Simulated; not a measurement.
`[F][Hf]([F])([F])[Cl]` + acetylene → `C#[C][Hf]([F])([F])[F]` + HCl at 400 K and 1 bar (formal exchange of groups at the Hf–Cl bond).

Isolated molecules relaxed with PBE0-D4/def2-TZVP; ΔE leaves out vibrations. CCSD(T)/CBS adds triple-zeta CCSD(T) − MP2 to the extrapolated MP2 energy (def2 sets, frozen cores). This one scheme is used for every species. def2 core potentials past Kr. For Hf outer-core shells are correlated without core-valence functions, which leaves a few kJ/mol of doubt a bond.

| species | CCSD(T)/CBS energy (Eh) | H − E (kJ/mol) | S (J/(mol·K)) |
| --- | --- | --- | --- |
| `[F][Hf]([F])([F])[Cl]` | -807.38599 | 48.5 | 379.4 |
| `C#C` | -77.22717 | 85.5 | 213.8 |
| `C#[C][Hf]([F])([F])[F]` | -424.18412 | 99.0 | 410.5 |
| HCl | -460.38127 | 29.6 | 195.4 |

H − E and S are ideal-gas, rigid-rotor, harmonic terms from PBE0-D4/def2-TZVP. 1 Eh = 2625.50 kJ/mol, R = 8.31446 J/(mol·K).

Task: By hand: ΔE, ΔH, ΔS and ΔG.

Result: ΔE = (-424.18412) + (-460.38127) − (-807.38599) − (-77.22717) = 0.04777 Eh = 125.4 kJ/mol. Δ(H − E) = 99.0 + 29.6 − 48.5 − 85.5 = -5.4, so ΔH = 120.0 kJ/mol. ΔS = 410.5 + 195.4 − 379.4 − 213.8 = 12.7 J/(mol·K). ΔG = 120.0 − 400 × (12.7)/1000 = 114.9 kJ/mol.

Task: By hand: the equilibrium constant, and the temperature at which ΔG would vanish if ΔH and ΔS stayed fixed.

Result: log₁₀ K = −ΔG/(RT ln 10) = -15.0. ΔG = 0 at ΔH/ΔS = 9449 K, far beyond where these terms or the molecules hold.

The number of gas molecules stays the same, so ΔS is small and ΔH decides. A doubt of 5 kJ/mol in ΔE shifts log₁₀ K by 0.7 here. These are equilibria of isolated gas molecules and say nothing of rates. Largest T1 diagnostic: 0.016 (customary marks: 0.02 for closed shells, 0.045 for open ones).

Wall times of runs on species here (2 to 7 atoms): PBE0-D4/def2-TZVP relaxation (4 runs), 0.65 to 23 s each; PBE0-D4/def2-TZVP vibrational analysis (4 runs), 1.5 s to 1.7 min each. They ran on 2 to 4 threads of Arm Neoverse V1 or Arm Neoverse V2 (where recorded). Some hosts were shared, so the times are rough. The program was a development build.
